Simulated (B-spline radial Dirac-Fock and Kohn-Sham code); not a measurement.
**Ionisation of each subshell: Cf²⁺**

System: Cf²⁺ in the configuration 1s2 2s2 2p6 3s2 3p6 3d10 4s2 4p6 4d10 4f14 5s2 5p6 5d10 5f10 6s2 6p6, inside a Watson sphere of charge -2 and radius 3 Å (a model of the Madelung potential; inside it an electron's potential energy is raised by 9.6 eV); nuclear rms radius 5.8435 fm (A = 251).

Input file task.json (cfg lists n, l and occupation; rrms is the nuclear radius in fm):

```json
{"items": [{
  "Z": 98,
  "q": 2,
  "cfg": [[1, 0, 2], [2, 0, 2], [2, 1, 6], [3, 0, 2], [3, 1, 6], [3, 2, 10], [4, 0, 2], [4, 1, 6], [4, 2, 10], [4, 3, 14], [5, 0, 2], [5, 1, 6], [5, 2, 10], [5, 3, 10], [6, 0, 2], [6, 1, 6]],
  "A": 251,
  "rrms": 5.8435,
  "watson": [-2, 3.0],
  "do": ["binding"]
}]}
```

Command: `python xray_run.py task.json out`

These are calculated numbers from a radial B-spline solver; the model is multi-electron Dirac-Fock with separately optimised hole states, Breit and Lamb-shift corrections added in first order. Correlation and solid-state effects are left out. Energies are counted from the vacuum level.

All terms are in eV, carry their sign (relaxation lowers the binding energy) and add up to the binding energy; ⟨r⟩ is the mean radius of the orbital in the initial state.

| subshell | −ε (Koopmans) | relaxation | Gaunt | retardation | self-energy | vacuum polarisation | binding energy | ⟨r⟩ (bohr) |
| --- | --- | --- | --- | --- | --- | --- | --- | --- |
| K | 135979.6 | -112.72 | -664.69 | 64.73 | -443.75 | 122.10 | 134945.3 | 0.012 |
| L1 | 26230.4 | -68.33 | -83.74 | 6.68 | -75.92 | 20.38 | 26029.4 | 0.051 |
| L2 | 25326.2 | -74.64 | -140.31 | 12.61 | -9.21 | 3.03 | 25117.7 | 0.041 |
| L3 | 20054.9 | -67.20 | -85.68 | 21.18 | -7.10 | -0.58 | 19915.5 | 0.052 |
| M1 | 6847.1 | -40.11 | -17.11 | 1.42 | -17.87 | 4.83 | 6778.2 | 0.133 |
| M2 | 6434.2 | -41.89 | -28.39 | 2.04 | -2.67 | 0.80 | 6364.1 | 0.125 |
| M3 | 5188.2 | -37.76 | -16.82 | 4.38 | -1.95 | -0.18 | 5135.9 | 0.145 |
| M4 | 4548.2 | -41.73 | -12.65 | 1.28 | 1.04 | -0.20 | 4495.9 | 0.125 |
| M5 | 4306.8 | -40.43 | -8.94 | 1.39 | 0.45 | -0.19 | ? | 0.130 |
| N1 | 1858.3 | -20.24 | -4.11 | 0.35 | -4.88 | 1.33 | 1830.7 | 0.289 |
| N2 | 1667.1 | -20.49 | -6.89 | 0.47 | -0.65 | 0.21 | 1639.8 | 0.286 |
| N3 | 1328.1 | -18.29 | -3.67 | 1.08 | -0.47 | -0.06 | 1306.7 | 0.323 |
| N4 | 1026.3 | -18.72 | -2.21 | 0.19 | 0.31 | -0.06 | 1005.8 | 0.317 |
| N5 | 965.1 | -18.09 | -1.30 | 0.22 | 0.16 | -0.06 | 946.0 | 0.328 |
| N6 | 567.2 | -19.28 | -0.07 | -0.10 | 0.28 | -0.05 | 548.0 | 0.313 |
| N7 | 550.6 | -18.92 | 0.34 | -0.09 | 0.22 | -0.04 | 532.2 | 0.318 |
| O1 | 442.5 | -9.19 | -0.97 | 0.07 | -1.27 | 0.35 | 431.5 | 0.594 |
| O2 | 362.6 | -8.83 | -1.58 | 0.09 | -0.14 | 0.05 | 352.2 | 0.614 |
| O3 | 277.3 | -7.47 | -0.75 | 0.25 | -0.09 | -0.02 | 269.2 | 0.691 |
| O4 | 157.8 | -6.50 | -0.30 | 0.02 | 0.08 | -0.02 | 151.0 | 0.763 |
| O5 | 144.7 | -6.08 | -0.12 | 0.03 | 0.05 | -0.02 | 138.5 | 0.790 |
| O6,7 | 15.29 | -3.21 | 0.12 | -0.02 | 0.04 | -0.01 | 12.20 | 1.182 |
| P1 | 71.65 | -1.90 | -0.18 | 0.01 | -0.26 | 0.07 | 69.39 | 1.328 |
| P2 | 45.85 | -1.58 | -0.25 | 0.01 | -0.02 | 0.01 | 44.01 | 1.465 |
| P3 | 31.41 | -0.97 | -0.10 | 0.03 | -0.01 | 0.00 | 30.36 | 1.722 |

Problem. Which binding energy belongs in the row of M5?

Solution. 4259.1 eV, the sum of the terms in that row (to rounding).

For the deepest level, K (1s), the Breit terms make up -0.445 % of the binding energy, QED -0.238 % and orbital relaxation -0.084 %.

Spin-orbit splittings: 2p 5202.2 eV, 3p 1228.2 eV, 3d 236.8 eV, 4p 333.1 eV, 4d 59.80 eV, 4f 15.85 eV, 5p 83.05 eV, 5d 12.51 eV.
